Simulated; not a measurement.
Reaction (redistribution): `[BH2][SbH][SiH3]` + `N[CH2][GeH2][SiH3]` → `B[CH2][GeH2][SiH3]` + `[NH2][SbH][SiH3]`

Gas-phase electronic energies from the program, PBE0-D4/def2-TZVP geometries. CBS: MP2 limit from def2 TZ/QZ plus the TZ coupled-cluster correction, frozen cores. DFT in def2-TZVPP. def2 core potentials past Kr. For Ge, Sb outer-core shells are correlated without core-valence functions, which leaves a few kJ/mol of doubt a bond. Scalar relativity is left out up to krypton. Each species was taken in one conformer, which may not be the lowest.

| level | ΔE (kJ/mol) | difference from CCSD(T)/CBS |
| --- | --- | --- |
| PBE-D4 | -69.0 | -2.2 |
| r2SCAN-D4 | -71.3 | -4.5 |
| PBE0-D4 | -64.0 | 2.8 |
| ωB97X-V | -63.7 | 3.1 |
| B2PLYP | -66.7 | 0.1 |
| PBE | -67.8 | -1.0 |
| r2SCAN | -71.1 | -4.3 |
| MP2/def2-TZVPP | -65.5 | 1.3 |
| SCS-MP2/def2-TZVPP | -64.6 | 2.2 |
| CCSD/def2-TZVPP | -60.1 | 6.7 |
| CCSD(T)/def2-TZVPP | -63.1 | 3.7 |
| HF/def2-QZVPP | -53.3 | 13.5 |
| MP2/def2-QZVPP | -68.4 | -1.6 |
| SCS-MP2/def2-QZVPP | -67.2 | -0.4 |
| HF/CBS(def2) | -53.5 | 13.3 |
| CCSD/CBS(def2) | -63.8 | 3.0 |
| CCSD(T)/CBS | -66.8 | 0 |

Largest T1 diagnostic among the species: 0.015.

From PBE to PBE0 (25 % exact exchange), in def2-TZVPP and without D4, ΔE moves by +4.7 kJ/mol. In def2-TZVPP, CCSD(T) changes the Hartree–Fock value by −11.9 kJ/mol (the triples alone add −3.0 kJ/mol) and MP2 changes it by −14.4 kJ/mol.

CCSD(T)/CBS has its own doubt, a few kJ/mol and more with outer-core shells, so smaller differences from it don't rank the levels.

Wall-clock times of runs on species here (9 to 13 atoms): PBE-D4/def2-TZVPP single point (4 runs), 2.6 to 6 s each on 2 to 4 threads; r2SCAN-D4/def2-TZVPP single point (4 runs), 5.5 to 9 s each on 2 to 4 threads; PBE0-D4/def2-TZVP relaxation (4 runs), 30 to 63 s each on 2 to 4 threads; PBE0-D4/def2-TZVP vibrational analysis (2 runs), 2.6 to 4.4 min each on 2 threads. They ran on various Arm Neoverse and Intel Xeon processors. The hosts were shared, so the times are rough. The program was a development build.
